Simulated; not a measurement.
Species: Cm4+. Configuration: [Xe] 4f14 5d10 5f6 6s1.5 6p6 7p0.5 (fractional occupations, a model configuration).

All-electron calculation, scalar-relativistic Kohn-Sham, exchange-only B88, spin-unpolarised, spherical densities, finite nucleus; Fermi nuclear charge, rms radius 5.8153 fm. Program: a radial shooting solver on a logarithmic mesh with Libxc functionals.

Energy parts (hartree):
total: -31191.2929
kinetic: 37330.4313
electron-nucleus: -79392.0913
Hartree: 11374.5834
exchange: -504.2163

Orbitals (lengths in bohr, moments of r in powers of bohr; r(90%) holds 90 % of the orbital's charge):
orbital  occ.  eigenvalue (hartree)  r(90%)       <r^4>
1s          2             -4731.723  0.0238   1.557e-07
2s          2             -900.9491  0.0841  0.00002087
2p          6             -737.6491  0.0830  0.00001984
3s          2             -231.9127   0.204   0.0007339
3p          6             -187.0226   0.215   0.0009042
3d         10             -150.4836   0.203   0.0007022
4s          2             -61.84335   0.427     0.01450
4p          6             -47.19804   0.467     0.02056
4d         10             -33.30383   0.495     0.02549
4f         14             -18.90168   0.505     0.02736
5s          2             -15.33271   0.864      0.2460
5p          6             -10.69614   0.982      0.4084
5d         10              -6.03637    1.16      0.7927
5f          6              -1.77452    1.77       4.305
6s        1.5              -3.55515    1.86       5.250
6p          6              -2.38376    2.27       11.50
6d          0              -1.29832    3.16       42.68
7s          0              -1.21950    4.00       111.9
7p        0.5              -0.92501    4.85       243.8

The highest occupied level is 7p at -25.171 eV. The configuration is held as typed, so some empty levels lie below it. Summed over all electrons, <r^2> = 51.41 bohr^2, which gives a Langevin (diamagnetic) susceptibility term of -40.7 x 10^-6 cm^3/mol. The density falls to 0.001 e/bohr^3 at r = 3.90 bohr. The electron density at the nucleus is 9.654e+06 e/bohr^3 (large components only).

Time and hardware: the run behind this took 0.2 s of wall time on one thread (processor not recorded).
